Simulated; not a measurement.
Species: Po XLIX. Configuration: [Kr]. Method: scalar-relativistic Kohn-Sham, PBE, spin-polarised, spherical densities, finite nucleus; Fermi nuclear charge, rms radius 5.5628 fm; computed with a radial shooting solver on a logarithmic mesh with Libxc functionals.

Local quantities along the radius. ELF = 1/(1 + alpha^2) is the electron localisation function; alpha = (tau - tau_W)/tau_unif compares the Pauli kinetic energy density with that of the uniform gas (summed over spins); 4 pi r^2 rho is in e/bohr; r v_xc is r times the local exchange-correlation potential of spin up (hartree bohr). tau is taken from the large components.

| r (bohr) | ELF | alpha | 4 pi r^2 rho | r v_xc |
|---|---|---|---|---|
| 0.0007593 | 1.000 | 0.02099 | 9.376 | -0.1371 |
| 0.0009653 | 1.000 | 0.02231 | 13.25 | -0.1495 |
| 0.001217 | 0.999 | 0.02412 | 18.33 | -0.1653 |
| 0.001547 | 0.999 | 0.02674 | 25.34 | -0.1864 |
| 0.001967 | 0.999 | 0.03052 | 34.48 | -0.2125 |
| 0.002501 | 0.999 | 0.03604 | 46.00 | -0.2437 |
| 0.003179 | 0.998 | 0.04440 | 59.88 | -0.2799 |
| 0.004009 | 0.997 | 0.05702 | 75.01 | -0.3190 |
| 0.005097 | 0.994 | 0.07847 | 91.16 | -0.3623 |
| 0.006479 | 0.987 | 0.1162 | 105.6 | -0.4063 |
| 0.008237 | 0.966 | 0.1868 | 115.5 | -0.4477 |
| 0.01047 | 0.904 | 0.3265 | 118.4 | -0.4826 |
| 0.01331 | 0.734 | 0.6013 | 114.3 | -0.5087 |
| 0.01679 | 0.484 | 1.032 | 107.5 | -0.5265 |
| 0.02134 | 0.341 | 1.390 | 105.8 | -0.5484 |
| 0.02713 | 0.406 | 1.209 | 117.3 | -0.6177 |
| 0.03449 | 0.614 | 0.7924 | 140.2 | -0.7387 |
| 0.04384 | 0.747 | 0.5818 | 157.9 | -0.8447 |
| 0.05529 | 0.703 | 0.6497 | 152.4 | -0.8925 |
| 0.07029 | 0.450 | 1.106 | 128.1 | -0.8818 |
| 0.08936 | 0.329 | 1.429 | 117.0 | -0.8954 |
| 0.1136 | 0.572 | 0.8642 | 134.2 | -1.082 |
| 0.1444 | 0.768 | 0.5504 | 139.8 | -1.217 |
| 0.1821 | 0.669 | 0.7029 | 101.1 | -1.154 |
| 0.2315 | 0.254 | 1.715 | 54.56 | -0.9609 |
| 0.2943 | 0.393 | 1.243 | 41.09 | -0.9929 |
| 0.3741 | 0.831 | 0.4512 | 32.57 | -1.057 |
| 0.4756 | 0.812 | 0.4810 | 13.29 | -0.7533 |
| 0.5998 | 0.386 | 1.260 | 2.369 | -0.6002 |
| 0.7625 | 0.018 | 7.430 | 0.1376 | -0.3459 |
| 0.9694 | 0.000 | 106.5 | 0.002132 | -0.09717 |

On this mesh the ELF has minima near r = 0.021, 0.089, 0.26 bohr, which separate the shells, and maxima near 0.049 (0.75), 0.14 (0.77), 0.42 (0.86).

Time and hardware: the run behind this needed 0.16 s on one thread (processor not recorded).
